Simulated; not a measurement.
A set of 12 reactions (substitution), with CCSD(T)/CBS values in kJ/mol:

| reaction | ΔE |
| --- | --- |
| `CC(C)Cl` + `[AlH2][SeH]` → `C[Se][AlH2]` + `CCCl` | 24.3 |
| `COC(N)(F)F` + `[OH][Ta]([OH])([OH])([F])[F]` → `C[O][Ta]([OH])([OH])([F])[F]` + `NC(O)(F)F` | -8.2 |
| `CC(C)Cl` + `F[Si](F)(S)Cl` → `CS[Si](F)(F)Cl` + `CCCl` | 21.5 |
| `C#CC(N)(F)S` + `CCO` → `C#COCC` + `NC(F)S` | 46.6 |
| `CCC(C)F` + NH₃ → `CC(N)F` + `CC` | 7.0 |
| `C#CCCCC` + `CCO` → `C#CCOCC` + `CCC` | 42.9 |
| `OC(F)([SiH3])S` + NH₃ → `NC(F)([SiH3])S` + H₂O | -12.9 |
| `BC(C)C=N` + H–F → `CC(F)C=N` + BH₃ | 77.5 |
| `COC(=O)OC` + `C#CCO` → `C#CCOC(=O)OC` + CH₃OH | 9.2 |
| `CC(C)C(C)Cl` + CH₃OH → `COC(C)Cl` + `CCC` | 18.9 |
| `C#CC(O)S` + `CC=N` → `C#C/N=C\C` + `OCS` | 23.2 |
| `FB(F)C1CO1` + NH₃ → `NC1CO1` + `FBF` | 42.7 |

Isolated molecules relaxed with PBE0-D4/def2-TZVP; ΔE leaves out vibrations. CBS: MP2 limit from def2 TZ/QZ plus the TZ coupled-cluster correction, frozen cores. This one scheme is used for every species. Functionals use def2-TZVPP. B3LYP here is the variant with VWN-RPA as its local correlation; programs differ in this. def2 core potentials past Kr. For Se, Ta outer-core shells are correlated without core-valence functions, which leaves a few kJ/mol of doubt a bond. Scalar relativity is left out up to krypton. Each species was taken in one conformer, which may not be the lowest.

Give the mean, mean absolute and largest difference (level minus CCSD(T)/CBS, kJ/mol) for: r2SCAN-D4, PBE0-D4, B3LYP-D4, ωB97X-V, PBE, r2SCAN, PBE0, B3LYP, HF/def2-TZVPP, SCS-MP2/def2-TZVPP, CCSD/def2-TZVPP, CCSD(T)/def2-TZVPP, SCS-MP2/def2-QZVPP, CCSD/CBS(def2). (Best estimate.)

Computed: 
```csv
level,mean,mean absolute,largest
r2SCAN-D4,-5.0,6.6,-15.3
PBE0-D4,-4.5,5.3,-13.1
B3LYP-D4,-6.8,7.6,-15.0
ωB97X-V,-4.5,5.8,-15.7
PBE,-7.5,9.2,-20.6
r2SCAN,-5.3,7.2,-17.2
PBE0,-5.6,7.1,-14.5
B3LYP,-8.9,10.8,-24.3
HF/def2-TZVPP,-8.4,10.9,-33.7
SCS-MP2/def2-TZVPP,-1.6,2.5,-5.8
CCSD/def2-TZVPP,-1.3,2.8,-8.1
CCSD(T)/def2-TZVPP,-1.1,2.2,-5.6
SCS-MP2/def2-QZVPP,-1.0,1.4,-3.1
CCSD/CBS(def2),-0.2,0.7,-2.6
```

The largest T1 diagnostic in the set is 0.018, for `[OH][Ta]([OH])([OH])([F])[F]` (customary mark 0.02).

CCSD(T)/CBS is a level of theory with its own doubt, and the functionals carry their triple-zeta basis error, so these figures describe this set and don't rank the functionals.

Wall-clock times of runs on species here (2 to 17 atoms): PBE0-D4/def2-TZVPP single point (41 runs), 0.15 to 6 s each on 2 to 4 threads, plus one NVIDIA H100 GPU for 4 of the runs; wB97X-V/def2-TZVPP single point (41 runs), 0.4 to 12 s each on 2 to 4 threads, plus one NVIDIA H100 GPU for 4 of the runs; MP2/def2-QZVPP single point (32 runs), 3.5 to 41 s each on 2 to 4 threads, plus one NVIDIA H100 GPU for 5 of the runs; PBE0-D4/def2-TZVP vibrational analysis (30 runs), 0.8 s to 3.4 min each on 2 to 4 threads, plus one NVIDIA H100 GPU for one of the runs. They ran on various AMD EPYC, Arm Neoverse and Intel Xeon processors (where recorded). Some hosts and some GPUs were shared, and the program was a development build.
